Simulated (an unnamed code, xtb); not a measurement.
One start relaxed at several levels (xtb for GFN2-xTB, else the unnamed code in def2-TZVP; correlated levels with the program's default frozen cores; the unnamed code runs restricted): FH5OSi2 (intended: SMILES O[SiH2][SiH2]F), H7 moved onto O1.

```xyz
9

O     -0.3053    -1.0368     1.5328
Si     0.7413    -0.7481     0.2035
Si     0.0335     1.0422    -0.9295
F      0.0323     2.3858     0.0891
H     -1.1730    -1.2768     1.1202
H      0.7451    -1.9201    -0.6848
H      0.3239    -0.5335     2.1582
H      0.9323     1.2883    -2.0668
H     -1.3302     0.7990    -1.4227
```
Charge 0, spin multiplicity 1.

MP2 started from a stationary point reached with PBE0/def2-TZVP. Bonds are judged by distance (1.2 times the sum of covalent radii, 1.32 for bridging hydrogen, 1.5 where pieces are held stiffly; atoms across a flat four-ring of two O, N, S or halogen bridges, and doubly bridged s-block atoms, are not joined).

```json
[
 {"level": "GFN2-xTB", "first stationary point": "minimum of the loosely bound pieces", "lowering from it (kcal/mol)": "0.0", "final structure": "complex of FH3Si2 + H2O (closest contact F···H 2.1 Å), F[SiH2][SiH].O", "point group": "C1", "F–Si bonds (Å)": "1.660", "O–Si bonds (Å)": "-", "Si–Si bonds (Å)": "2.280", "lowest mode (cm⁻¹)": "75", "rough cost (core-s, shared machine)": "-"},
 {"level": "PBE", "first stationary point": "minimum", "lowering from it (kcal/mol)": "0.0", "final structure": "lost Si–H; formed O–H (bonds: 1 F–Si, 2 H–O, 3 H–Si, 1 O–Si, 1 Si–Si)", "point group": "C1", "F–Si bonds (Å)": "1.636", "O–Si bonds (Å)": "2.080", "Si–Si bonds (Å)": "2.378", "lowest mode (cm⁻¹)": "85", "rough cost (core-s, shared machine)": "200"},
 {"level": "PBE0", "first stationary point": "minimum", "lowering from it (kcal/mol)": "0.0", "final structure": "lost Si–H; formed O–H (bonds: 1 F–Si, 2 H–O, 3 H–Si, 1 O–Si, 1 Si–Si)", "point group": "C1", "F–Si bonds (Å)": "1.616", "O–Si bonds (Å)": "2.048", "Si–Si bonds (Å)": "2.364", "lowest mode (cm⁻¹)": "83", "rough cost (core-s, shared machine)": "300"},
 {"level": "MP2", "first stationary point": "minimum", "lowering from it (kcal/mol)": "0.0", "final structure": "___", "point group": "C1", "F–Si bonds (Å)": "___", "O–Si bonds (Å)": "___", "Si–Si bonds (Å)": "___", "lowest mode (cm⁻¹)": "76", "rough cost (core-s, shared machine)": "700 (from a pre-relaxed start)"}
]
```

**Question.** Estimate the withheld MP2 entries.

**Answer.** 
- MP2, final structure: [OH2+][SiH-][SiH2]F
- MP2, F–Si bonds (Å): 1.620
- MP2, O–Si bonds (Å): 2.056
- MP2, Si–Si bonds (Å): 2.369

GFN2-xTB: Another start of this set ends 79.9 kcal/mol lower at this level (FH3Si + H2OSi, closest contact Si···F 2.95 Å; Cs).
GFN2-xTB: Distances between the pieces and their soft modes are only loosely converged.
PBE: Another start of this set ends 48.3 kcal/mol lower at this level (the intended structure, SMILES O[SiH2][SiH2]F; C1).
PBE0: Another start of this set ends 51.8 kcal/mol lower at this level (the intended structure, SMILES O[SiH2][SiH2]F; C1).
MP2: Another start of this set ends 56.6 kcal/mol lower at this level (the intended structure, SMILES O[SiH2][SiH2]F; C1).
